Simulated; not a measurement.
Reactions of Cl2H4OSi2 (`O[SiH](Cl)[SiH2]Cl`).

Program: an electronic-structure code. Geometries: PBE0-D4/def2-TZVP. ΔE: electronic, gas phase. CCSD(T)/CBS adds triple-zeta CCSD(T) − MP2 to the extrapolated MP2 energy (def2 sets, frozen cores). This one scheme is used for every species. Functionals use def2-TZVPP. Each species was taken in one conformer, which may not be the lowest.

| reaction | ωB97X-V (kJ/mol) | PBE-D4 (kJ/mol) |
| --- | --- | --- |
| `O[SiH](Cl)[SiH2]Cl` + `C1=CN1` → `O[SiH](Cl)C1=CN1` + `[SiH3]Cl` | -42 | -34 |
| `O[SiH](Cl)[SiH2]Cl` + H₂O → `O[SiH](O)[SiH2]Cl` + HCl | -1 | 7 |
| `O[SiH](Cl)[SiH2]Cl` + `C=O` → `O=C[SiH2][SiH](O)Cl` + HCl | 110 | 100 |
| `O[SiH](Cl)[SiH2]Cl` + `C[SiH](O)O` → `C[Si@@H](O)O[Si@H](O)Cl` + `[SiH3]Cl` | -147 | -121 |
| `O[SiH](Cl)[SiH2]Cl` + `CO[SiH](O)[SiH3]` → `O[Si@@H](Cl)[Si@@H](O)Cl` + `CO[SiH2][SiH3]` | 8 | 9 |
| `O[SiH](Cl)[SiH2]Cl` + `O[SiH](O)O` → `O[SiH](O)O[SiH](O)Cl` + `[SiH3]Cl` | -142 | -117 |
| `O[SiH](Cl)[SiH2]Cl` + `C=CC(=S)OC` → `CO[Si@H](Cl)[Si@H](O)Cl` + `C=CC=S` | -89 | -80 |
| `O[SiH](Cl)[SiH2]Cl` + NH₃ → `N[SiH](O)Cl` + `[SiH3]Cl` | -78 | -57 |
| `O[SiH](Cl)[SiH2]Cl` + `CF` → `O[SiH](Cl)CF` + `[SiH3]Cl` | 6 | 20 |
| `O[SiH](Cl)[SiH2]Cl` + H–F → `F[SiH](Cl)[SiH2]Cl` + H₂O | -35 | -31 |

Q: Give the CCSD(T)/CBS values in the same order. (Best estimate.)

A: the program gave: -46, 3, 110, -148, 10, -145, -101, -78, 8, -33 kJ/mol.

Largest T1 diagnostic: 0.016, for `C=CC=S`.

Wall-clock times of runs on species here (2 to 14 atoms): PBE-D4/def2-TZVPP single point (25 runs), 0.2 to 12 s each on 2 to 4 threads, plus one NVIDIA H100 GPU for 4 of the runs; PBE0-D4/def2-TZVP vibrational analysis (17 runs), 0.8 s to 4.1 min each on 2 to 4 threads. They ran on various AMD EPYC, Arm Neoverse and Intel Xeon processors (where recorded). Some hosts and some GPUs were shared, and the program was a development build.
